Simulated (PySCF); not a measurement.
Screening by computed properties: pick the candidate that meets the target.

Each SMILES stands for a single optimised conformer of the isolated species (atoms past krypton carry core potentials, spin–orbit coupling is left out); the electronic structure was computed with PySCF and density fitting.

Dipoles, sizes and rotational constants follow the conformer. The torsions of the flexible species, by atom-mapped SMILES:
- `[CH2:1]=[CH:2][CH2:3][O:4][C:5]([CH3:6])=[O:7]`: C1–C2–C3–O4 117°, C2–C3–O4–C5 -87°, C3–O4–C5–C6 177°
- `[CH2:1]=[CH:2][C:3](=[O:4])[O:5][CH2:6][CH3:7]`: C1–C2–C3–O4 0°, C2–C3–O5–C6 180°, C3–O5–C6–C7 180°
- `[O:1]=[C:2]([OH:3])[c:4]1[cH:5][cH:6][c:7]([F:8])[cH:9][cH:10]1`: O1–C2–C4–C5 1°, H–O3–C2–O1 0°

The conformers of `C1C[CH2][Ga]([CH]2CC2)[CH2]1` aren't listed.

(1) Wanted: electronic spatial extent ⟨r²⟩ about the centre of nuclear charge between 900 bohr² and 1500 bohr² (PBE0/def2-SVPD) and HOMO energy below -8 eV (PBE0/def2-SVPD), at PBE0-D3(BJ)/def2-SVP geometries. Which candidate meets both?
A. `C[C@H]1CC12C=CC=C2`
B. `C=CC(=O)OCC`
C. `C=C1CC(C#CC)C1`
D. `O=C(O)c1ccc(F)cc1`
E. `C=CCOC(C)=O`

(2) Wanted: lowest singlet excitation between 5 eV and 6 eV (TDDFT PBE0/def2-SVPD) and HOMO–LUMO gap above 7 eV (PBE0/def2-SVPD), at PBE0-D3(BJ)/def2-SVP geometries. Which candidate meets both?
A. `[F][Hf]([F])([F])[F]`
B. `O=C(OCC=C)C`
C. `C[C@H]1CC12C=CC=C2`
D. `C1C[CH2][Ga]([CH]2CC2)[CH2]1`
E. `C[S][Ge]([CH3])([CH3])[CH3]`
F. `C=C1CC(C#CC)C1`

(3) Wanted: static isotropic polarisability between 80 au and 105 au (PBE0/def2-SVPD) and lowest triplet excitation (Tamm–Dancoff) above 4 eV (TDA PBE0/def2-SVPD), at PBE0-D3(BJ)/def2-SVP geometries. Which candidate meets both?
A. `C[C@H]1CC12C=CC=C2`
B. `[CH2]1[Ga]([CH]2CC2)[CH2]CC1`
C. `C[S][Ge]([CH3])([CH3])[CH3]`
D. `[F][Hf]([F])([F])[F]`
E. `C=CC(=O)OCC`

Answers

(1) B. Computed values:
```
           species  electronic spatial extent ⟨r²⟩ about the centre of nuclear charge  HOMO energy
       C=CCOC(C)=O                                                          872 bohr²     -7.79 eV
C[C@H]1CC12C=CC=C2                                                          934 bohr²     -6.13 eV
       C=CC(=O)OCC                                                          994 bohr²     -8.11 eV
    C=C1CC(C#CC)C1                                                         1452 bohr²     -7.08 eV
 O=C(O)c1ccc(F)cc1                                                         1572 bohr²     -7.68 eV
```

(2) B. Computed values:
```
                     species  lowest singlet excitation  HOMO–LUMO gap
C1C[CH2][Ga]([CH]2CC2)[CH2]1                    4.62 eV        6.05 eV
          C[C@H]1CC12C=CC=C2                    4.76 eV        5.51 eV
 C[S][Ge]([CH3])([CH3])[CH3]                    5.43 eV        6.71 eV
                 O=C(OCC=C)C                    5.92 eV        7.60 eV
              C=C1CC(C#CC)C1                    6.32 eV        7.23 eV
        [F][Hf]([F])([F])[F]                    9.54 eV       11.35 eV
```

(3) C. Computed values:
```csv
species,static isotropic polarisability,lowest triplet excitation (Tamm–Dancoff)
[F][Hf]([F])([F])[F],34.2 au,9.13 eV
C=CC(=O)OCC,70.6 au,3.80 eV
C[C@H]1CC12C=CC=C2,91.1 au,2.95 eV
C[S][Ge]([CH3])([CH3])[CH3],102.4 au,5.06 eV
[CH2]1[Ga]([CH]2CC2)[CH2]CC1,107.3 au,4.31 eV
```

Run times: 8 timed runs behind this (TDDFT PBE0/def2-SVPD; inputs of 5 to 21 atoms) took 28 s to 9.4 min of wall time each (median 2.1 min), on one thread of AMD EPYC 7R43 or Intel Xeon 6975P-C (where recorded). Some hosts were shared, so the times are rough.
